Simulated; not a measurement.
## Nudged elastic band run: BrClF$_{2}$H$_{2}$Si

input.yaml

```yaml
crystal:
  periodic: [false, false, false]
  atoms:
    - { symbol: Si, position_ang: [-0.390582, -0.579203, -0.764278] }
    - { symbol: Cl, position_ang: [0.994919, -1.378495, 0.507941] }
    - { symbol: F, position_ang: [-0.727605, -1.688486, -1.872418] }
    - { symbol: F, position_ang: [-1.736673, -0.304219, 0.058421] }
    - { symbol: H, position_ang: [0.092608, 0.646, -1.412595] }
    - { symbol: H, position_ang: [1.168103, 1.013352, 1.878423] }
    - { symbol: Br, position_ang: [0.599129, 2.291051, 1.604506] }
magnetization:
  spin_polarized: true
basis:
  gaussian: { orbitals: def2-SVP }
hamiltonian:
  xc: pbe0
  dispersion: d4
neb:
  order_check: false
  images: 9
  f_tol: 0.05
  max_iterations: 60
  final_atoms:
    - { symbol: Si, position_ang: [-0.74923332, 0.35099516, -0.45321877] }
    - { symbol: Cl, position_ang: [2.49517387, -0.67677832, 0.76552554] }
    - { symbol: F, position_ang: [-0.61228787, -1.06654645, 0.31332022] }
    - { symbol: F, position_ang: [-2.21984528, 0.36463793, -1.09548294] }
    - { symbol: H, position_ang: [0.25577788, 0.44251315, -1.52078651] }
    - { symbol: H, position_ang: [1.43044379, -1.37182764, 0.97466788] }
    - { symbol: Br, position_ang: [-0.60013006, 1.95700617, 1.01597459] }
  initial_path:
    images:
      - { positions_ang: [[-0.390582, -0.579203, -0.764278], [0.994919, -1.378495, 0.507941], [-0.727605, -1.688486, -1.872418], [-1.736673, -0.304219, 0.058421], [0.092608, 0.646, -1.412595], [1.168103, 1.013352, 1.878423], [0.599129, 2.291051, 1.604506]] }
      - { positions_ang: [[-0.39287662, -0.4821934, -0.73538539], [1.04522601, -1.35396703, 0.57372935], [-0.68440261, -1.64717139, -1.78100613], [-1.75171307, -0.27376863, 0.06641616], [0.08268581, 0.67479189, -1.46019234], [1.17950976, 0.86864359, 1.83408946], [0.52146972, 2.21366497, 1.5023489]] }
      - { positions_ang: [[-0.39517124, -0.3851838, -0.70649278], [1.09553301, -1.32943905, 0.6395177], [-0.64120022, -1.60585679, -1.68959425], [-1.76675314, -0.24331826, 0.07441131], [0.07276362, 0.70358377, -1.50778968], [1.19091653, 0.72393517, 1.78975591], [0.44381044, 2.13627895, 1.40019179]] }
      - { positions_ang: [[-0.39746586, -0.28817419, -0.67760018], [1.14584002, -1.30491108, 0.70530604], [-0.59799783, -1.56454218, -1.59818238], [-1.78179322, -0.21286789, 0.08240647], [0.06284144, 0.73237566, -1.55538702], [1.20232329, 0.57922676, 1.74542237], [0.36615116, 2.05889292, 1.29803469]] }
      - { positions_ang: [[-0.39976048, -0.19116459, -0.64870757], [1.19614702, -1.28038311, 0.77109439], [-0.55479544, -1.52322757, -1.50677051], [-1.79683329, -0.18241752, 0.09040163], [0.05291925, 0.76116754, -1.60298436], [1.21373005, 0.43451835, 1.70108883], [0.28849188, 1.9815069, 1.19587758]] }
      - { positions_ang: [[-0.4020551, -0.09415499, -0.61981496], [1.24645403, -1.25585514, 0.83688274], [-0.51159305, -1.48191296, -1.41535863], [-1.81187336, -0.15196715, 0.09839679], [0.04299706, 0.78995943, -1.6505817], [1.22513682, 0.28980994, 1.65675528], [0.2108326, 1.90412087, 1.09372048]] }
      - { positions_ang: [[-0.47149074, -0.00512496, -0.58649572], [1.49619799, -1.14003977, 0.8226113], [-0.53173202, -1.39883966, -1.06962286], [-1.89346774, -0.04864613, -0.14037916], [0.08555322, 0.72047017, -1.62462266], [1.26619821, -0.04251758, 1.5203378], [0.04864007, 1.91469793, 1.0781713]] }
      - { positions_ang: [[-0.54092639, 0.08390507, -0.55317648], [1.74594196, -1.02422441, 0.80833986], [-0.55187098, -1.31576636, -0.72388709], [-1.97506213, 0.05467488, -0.3791551], [0.12810939, 0.65098092, -1.59866362], [1.30725961, -0.37484509, 1.38392032], [-0.11355246, 1.92527499, 1.06262213]] }
      - { positions_ang: [[-0.61036203, 0.1729351, -0.51985725], [1.99568593, -0.90840904, 0.79406842], [-0.57200995, -1.23269306, -0.37815132], [-2.05665651, 0.1579959, -0.61793105], [0.17066555, 0.58149166, -1.57270459], [1.348321, -0.70717261, 1.24750284], [-0.275745, 1.93585205, 1.04707295]] }
      - { positions_ang: [[-0.67979768, 0.26196513, -0.48653801], [2.2454299, -0.79259368, 0.77979698], [-0.59214891, -1.14961976, -0.03241555], [-2.1382509, 0.26131691, -0.856707], [0.21322171, 0.51200241, -1.54674555], [1.3893824, -1.03950012, 1.11108536], [-0.43793753, 1.94642911, 1.03152377]] }
      - { positions_ang: [[-0.74923332, 0.35099516, -0.45321877], [2.49517387, -0.67677832, 0.76552554], [-0.61228787, -1.06654645, 0.31332022], [-2.21984528, 0.36463793, -1.09548294], [0.25577788, 0.44251315, -1.52078651], [1.43044379, -1.37182764, 0.97466788], [-0.60013006, 1.95700617, 1.01597459]] }
```

Launched with:

```bash
$ dft run input.yaml --threads 4 --pin off --max-ram 5120MiB --backend cpu --events-out ev --progress --plain --runs-dir out
```

Output, in part (warnings, iteration lines, the closing report on the highest movable image, with atoms numbered from 0):

```
NEB end point (image 0): max|allowed force component| = 2.191e-2 eV/Å (the criterion of neb.relax_end_points is 1.000e-2)
NEB end point (image 10): max|allowed force component| = 1.641e-2 eV/Å (the criterion of neb.relax_end_points is 1.000e-2)
NEB iter   1: max|band force component| = 5.234e1 eV/Å  barrier→ = 12.6986 eV  barrier← = 12.6552 eV  Δτ_max = 0.2000 Å  (317 SCF iters)
NEB iter   2: max|band force component| = 7.585e0 eV/Å  barrier→ = 1.9876 eV  barrier← = 1.9442 eV  Δτ_max = 0.2000 Å  (278 SCF iters)
NEB iter   3: max|band force component| = 4.298e0 eV/Å  barrier→ = 1.6813 eV  barrier← = 1.6379 eV  Δτ_max = 0.2000 Å  (269 SCF iters)
NEB iter   4: max|band force component| = 1.628e0 eV/Å  barrier→ = 1.5623 eV  barrier← = 1.5188 eV  Δτ_max = 0.2000 Å  (270 SCF iters)
NEB iter   5: max|band force component| = 1.398e0 eV/Å  barrier→ = 1.4902 eV  barrier← = 1.4467 eV  Δτ_max = 0.1996 Å  (272 SCF iters)
NEB iter   6: max|band force component| = 2.097e0 eV/Å  barrier→ = 1.4171 eV  barrier← = 1.3736 eV  Δτ_max = 0.1016 Å  (272 SCF iters)
NEB iter   7: max|band force component| = 1.015e0 eV/Å  barrier→ = 1.3638 eV  barrier← = 1.3204 eV  Δτ_max = 0.1910 Å  (270 SCF iters)
NEB iter   8: max|band force component| = 5.996e-1 eV/Å  barrier→ = 1.3728 eV  barrier← = 1.3294 eV  Δτ_max = 0.2000 Å  (260 SCF iters)
NEB iter   9: max|band force component| = 1.103e0 eV/Å  barrier→ = 1.3629 eV  barrier← = 1.3194 eV  Δτ_max = 0.1002 Å  (267 SCF iters)
NEB iter  10: max|band force component| = 5.022e-1 eV/Å  barrier→ = 1.3291 eV  barrier← = 1.2856 eV  Δτ_max = 0.2000 Å  (263 SCF iters)
NEB iter  11: max|band force component| = 4.401e-1 eV/Å  barrier→ = 1.3081 eV  barrier← = 1.2647 eV  CI = image 4  Δτ_max = 0.2000 Å  (268 SCF iters)
NEB iter  12: max|band force component| = 7.344e-1 eV/Å  barrier→ = 1.4555 eV  barrier← = 1.4120 eV  CI = image 4  Δτ_max = 0.1006 Å  (269 SCF iters)
NEB iter  13: max|band force component| = 3.609e-1 eV/Å  barrier→ = 1.4211 eV  barrier← = 1.3777 eV  CI = image 4  Δτ_max = 0.1169 Å  (264 SCF iters)
NEB iter  14: max|band force component| = 1.181e-1 eV/Å  barrier→ = 1.4197 eV  barrier← = 1.3762 eV  CI = image 4  Δτ_max = 0.0328 Å  (265 SCF iters)
NEB iter  15: max|band force component| = 7.058e-2 eV/Å  barrier→ = 1.4193 eV  barrier← = 1.3759 eV  CI = image 4  Δτ_max = 0.0313 Å  (256 SCF iters)
NEB iter  16: max|band force component| = 5.166e-2 eV/Å  barrier→ = 1.4192 eV  barrier← = 1.3758 eV  CI = image 4  Δτ_max = 0.0106 Å  (246 SCF iters)
NEB iter  17: max|band force component| = 3.143e-2 eV/Å  barrier→ = 1.4191 eV  barrier← = 1.3756 eV  CI = image 4  Δτ_max = 0.0000 Å  (487 SCF iters)
Total energy: -95876.37860984 eV, -3523.3919265682 hartree
Atom 0 at    -0.408877    -0.095152    -0.490110 Å, force     0.016982     0.017319     0.012645 eV/Å
Atom 1 at     1.446992    -1.036263     0.670932 Å, force    -0.005992     0.010259     0.005411 eV/Å
Atom 2 at    -0.560536    -1.589330    -1.098267 Å, force    -0.004276     0.000594    -0.006920 eV/Å
Atom 3 at    -1.970737     0.150952    -0.165489 Å, force    -0.018271    -0.012299    -0.000553 eV/Å
Atom 4 at     0.183821     0.723698    -1.556162 Å, force     0.002640    -0.005045    -0.002027 eV/Å
Atom 5 at     1.239942     0.249187     1.342664 Å, force     0.010321    -0.016332    -0.002868 eV/Å
Atom 6 at     0.069294     1.596909     1.296431 Å, force    -0.001404     0.005504    -0.005689 eV/Å
Dipole moment:     0.390159     0.094371     0.048191 e Å
```

It converged. A vibrational analysis at the climbing image gives one clearly imaginary mode, 352i cm⁻¹: a first-order saddle point. The orbitals were unrestricted but ended closed-shell.

Final band (atoms are numbered from 1 in the order of the input):

| image | path coordinate (Å) | energy (eV) | Si1–Cl2 (Å) | H6–Br7 (Å) | Si1–Br7 (Å) |
| --- | --- | --- | --- | --- | --- |
| 0 | 0.00 | 0.00 | 2.04 | 1.43 | 3.85 |
| 1 | 0.50 | 0.04 | 2.05 | 1.43 | 3.63 |
| 2 | 1.01 | 0.32 | 2.08 | 1.44 | 3.22 |
| 3 | 1.51 | 0.95 | 2.18 | 1.51 | 2.81 |
| 4 | 2.02 | 1.42 | 2.38 | 1.79 | 2.51 |
| 5 | 2.70 | 0.94 | 2.90 | 2.13 | 2.30 |
| 6 | 3.39 | 0.32 | 3.43 | 2.35 | 2.22 |
| 7 | 4.07 | 0.11 | 3.72 | 2.66 | 2.20 |
| 8 | 4.75 | 0.09 | 3.59 | 3.13 | 2.20 |
| 9 | 5.43 | 0.07 | 3.57 | 3.51 | 2.19 |
| 10 | 6.12 | 0.04 | 3.61 | 3.90 | 2.18 |

The run took 11 min on 4 threads of Arm Neoverse N1 (shared host), peak memory 0.41 GiB.
